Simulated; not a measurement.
Reaction (redistribution): `C[O][Al]([CH3])[F]` + `[OH][Al]([OH])[O][SiH3]` → `C[O][Al]([F])[O][SiH3]` + `[CH3][Al]([OH])[OH]`

Gas-phase electronic energies from the program, PBE0-D4/def2-TZVP geometries. CCSD(T)/CBS adds triple-zeta CCSD(T) − MP2 to the extrapolated MP2 energy (def2 sets, frozen cores). This one scheme is used for every species. Functionals use def2-TZVPP. One conformer a species, not always the lowest.

`C[O][Al]([CH3])[F]`:

Z-matrix (Å, degrees):
```
C
O 1 1.398
H 1 1.096 2 112.5
H 1 1.095 2 110.0 3 120.6
H 1 1.095 2 110.0 3 -120.7
Al 2 1.678 1 136.4 3 -0.1
F 6 1.654 2 117.9 1 0.1
C 6 1.930 2 121.5 1 -179.9
H 8 1.093 6 111.0 2 -121.9
H 8 1.094 6 110.9 2 119.6
H 8 1.091 6 111.5 2 -1.1
```

`[OH][Al]([OH])[O][SiH3]`:

Cartesian coordinates in Å:
```
O 0.741 1.140 -1.992
Al 1.041 0.270 -0.581
O 2.631 -0.105 -0.157
O -0.255 -0.204 0.369
Si -1.761 -0.428 0.936
H 1.446 1.431 -2.568
H 2.858 -0.596 0.631
H -2.331 0.859 1.414
H -1.726 -1.386 2.073
H -2.645 -0.981 -0.125
```

`C[O][Al]([F])[O][SiH3]`:

```xyz
12

C    -1.695    1.779   -0.248
O    -1.893    0.413   -0.483
Al   -0.927   -0.944   -0.386
F    -1.597   -2.390   -0.763
O     0.675   -0.867    0.075
Si    2.233   -1.073    0.493
H    -2.384    2.127    0.528
H    -1.898    2.347   -1.161
H    -0.672    2.007    0.076
H     3.039   -1.418   -0.707
H     2.761    0.185    1.083
H     2.358   -2.165    1.493
```

`[CH3][Al]([OH])[OH]`:

Z-matrix (Å, degrees):
```
C
Al 1 1.933
H 1 1.094 2 110.9
H 1 1.092 2 111.7 3 120.6
H 1 1.093 2 111.0 3 -118.5
O 2 1.698 1 118.6 3 63.1
O 2 1.698 1 119.1 3 -116.8
H 6 0.954 2 125.6 1 -179.7
H 7 0.955 2 125.4 1 179.7
```

Task: Is it downhill or uphill in electronic energy at CCSD(T)/CBS, and by how much? (Best estimate.)

Result: The calculation gave: Uphill: ΔE = +8.1 kJ/mol.

Task: What do these levels give: ωB97M-V, PBE, HF/def2-TZVPP, MP2/def2-TZVPP, SCS-MP2/def2-TZVPP, CCSD/CBS(def2)? (Best estimate.)

Result: the program gave: ωB97M-V 9.6, PBE 10.2, HF/def2-TZVPP 9.2, MP2/def2-TZVPP 8.7, SCS-MP2/def2-TZVPP 8.7, CCSD/CBS(def2) 8.1 kJ/mol.

Largest T1 diagnostic among the species: 0.012.

Wall times of runs on species here (9 to 12 atoms): PBE0-D4/def2-TZVPP single point (4 runs), 1.4 to 4.4 s each on 2 to 4 threads, plus one NVIDIA H100 GPU for one of the runs; wB97M-V/def2-TZVPP single point (4 runs), 2.4 to 14 s each on 2 to 4 threads, plus one NVIDIA H100 GPU for one of the runs; PBE0-D4/def2-TZVP relaxation (4 runs), 9 to 46 s each on 2 to 4 threads, plus one NVIDIA H100 GPU for 2 of the runs; PBE0-D4/def2-TZVP vibrational analysis (2 runs), 60 s to 1.7 min each on 4 threads. They ran on various AMD EPYC and Arm Neoverse processors. The hosts and some GPUs were shared, and the program was a development build.
